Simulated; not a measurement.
Computed with an electronic-structure code on PBE0-D4/def2-TZVP structures; ΔE is electronic, products minus reactants. CCSD(T)/CBS is the MP2 limit (def2-TZVPP, def2-QZVPP) plus CCSD(T) − MP2 in def2-TZVPP, frozen cores. DFT in def2-TZVPP. B3LYP here is the variant with VWN-RPA as its local correlation; programs differ in this. For Br, Ga outer-core shells are correlated without core-valence functions, which leaves a few kJ/mol of doubt a bond. Scalar relativity is left out up to krypton. Each species was taken in one conformer, which may not be the lowest.

Consider the redistribution: `NB(S)Br` + `[CH3][Ga]([OH])[OH]` → `CB(N)Br` + `[OH][Ga]([OH])[SH]`.

```tsv
level	ΔE (kJ/mol)
ωB97X-V	-41.4
ωB97M-V	-41.3
B2PLYP	-41.4
PBE	-37.1
r2SCAN	-41.9
B3LYP	-41.9
MP2/def2-TZVPP	-38.2
SCS-MP2/def2-TZVPP	-40.4
```

Q: What does CCSD(T)/CBS give? (Estimate.)

A: the program gave: -38.1 kJ/mol. The listed levels differ from it by -3.3, -3.2, -3.3, 1.0, -3.8, -3.8, -0.1, -2.3 kJ/mol.

Largest T1 diagnostic among the species: 0.014.

In def2-TZVPP, CCSD(T) changes the Hartree–Fock value by +15.3 kJ/mol (the triples alone add +2.1 kJ/mol) and MP2 changes it by +18.7 kJ/mol. From PBE to PBE0 (25 % exact exchange), in def2-TZVPP and without D4, ΔE moves by −4.4 kJ/mol.

CCSD(T)/CBS has its own doubt, a few kJ/mol and more with outer-core shells, so smaller differences from it don't rank the levels.

Wall-clock times of runs on species here (7 to 9 atoms): PBE0-D4/def2-TZVPP single point (4 runs), 1.8 to 4.5 s each on 2 to 4 threads; PBE0-D4/def2-TZVP vibrational analysis (2 runs), 69 to 79 s each on 4 threads. They ran on various AMD EPYC and Intel Xeon processors. The hosts were shared, so the times are rough. The program was a development build.
